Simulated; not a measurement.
C10H10Cl2MoN⁻, that is MoCpCl2(py) with one electron more, relaxed as a triplet with UKS r2SCAN-D4/def2-SVP, starting from the r2SCAN-D4/def2-SVP geometry of the neutral quartet. Force threshold 0.03 eV/Å.

In the def2 sets Mo takes a core potential; there is no spin–orbit coupling. The relaxed charge -1 triplet is spin-contaminated (final ⟨S²⟩ up to 2.27, 2.00 for a pure state). The highest occupied level of the relaxed charge -1 triplet lies above zero (up to 0.65 eV). By energy differences its removal costs 1.46 eV (each at its own geometry, to the charge 0 quartet, at PBE-D4/def2-TZVP). The relaxation made no stability test and no search for a lower SCF solution.

Start:

| atom | x (Å) | y (Å) | z (Å) |
| --- | --- | --- | --- |
| Mo1 | 0.462 | -1.105 | -0.740 |
| C2 | 2.188 | -0.073 | 0.446 |
| C3 | 2.691 | -0.397 | -0.846 |
| C4 | 2.674 | -1.823 | -0.976 |
| C5 | 2.169 | -2.368 | 0.239 |
| C6 | 1.871 | -1.292 | 1.128 |
| H7 | 2.063 | 0.934 | 0.849 |
| H8 | 3.007 | 0.311 | -1.612 |
| H9 | 2.971 | -2.389 | -1.860 |
| H10 | 1.997 | -3.426 | 0.441 |
| H11 | 1.475 | -1.386 | 2.140 |
| Cl12 | -1.156 | -2.821 | -0.412 |
| Cl13 | -0.015 | -0.619 | -3.024 |
| N14 | -1.035 | 0.372 | -0.143 |
| C15 | -1.139 | 1.555 | -0.787 |
| C16 | -1.989 | 2.565 | -0.345 |
| C17 | -2.765 | 2.351 | 0.798 |
| C18 | -2.670 | 1.118 | 1.449 |
| C19 | -1.801 | 0.153 | 0.948 |
| H20 | -0.533 | 1.656 | -1.693 |
| H21 | -2.041 | 3.504 | -0.901 |
| H22 | -3.441 | 3.127 | 1.168 |
| H23 | -3.269 | 0.894 | 2.335 |
| H24 | -1.713 | -0.841 | 1.398 |

```
step  energy (eV)  largest force component (eV/Å)  SCF passes
   1  -38905.0704                           1.853          36
   2  -38905.1986                           1.121          36
   3  -38905.2545                           0.306          34
   4  -38905.2665                           0.136          36
   5  -38905.2713                           0.040          35
   6  -38905.2749                           0.098          36
   7  -38905.2780                           0.110          35
   8  -38905.2798                           0.056          36
   9  -38905.2808                           0.029          34
```

Force components are those of the run's own axes.

End:

Cartesian coordinates in Å:
```
Mo 0.4167 -1.1010 -0.7731
C 1.9472 -0.0265 0.5010
C 2.5619 -0.2938 -0.7676
C 2.7106 -1.7201 -0.9045
C 2.1651 -2.3220 0.2545
C 1.7092 -1.2907 1.1409
H 1.7287 0.9587 0.9200
H 2.8611 0.4514 -1.5062
H 3.1089 -2.2426 -1.7754
H 2.0536 -3.3941 0.4245
H 1.2392 -1.4420 2.1142
Cl -1.1408 -2.9645 -0.4628
Cl 0.0633 -0.7466 -3.1599
N -1.0540 0.2583 -0.2751
C -1.2046 1.4691 -0.9176
C -1.9038 2.5282 -0.3688
C -2.5361 2.4015 0.8888
C -2.4630 1.1349 1.4996
C -1.7599 0.1014 0.9022
H -0.7271 1.5271 -1.9011
H -1.9679 3.4597 -0.9415
H -3.0859 3.2302 1.3442
H -2.9834 0.9324 2.4429
H -1.7391 -0.9091 1.3208
```

By distances, no bond broke or formed. The bond that changes most is Mo1–N14, from 2.19 to 2.06 Å (atoms count from 1).

No frequencies were taken in this run, so the end may be a saddle point.

Hardware: 2 threads of AMD EPYC 7R13 on a shared host and a share (18 GiB) of an NVIDIA H100 80GB HBM3. Wall time 43 s, peak host memory 0.99 GiB.
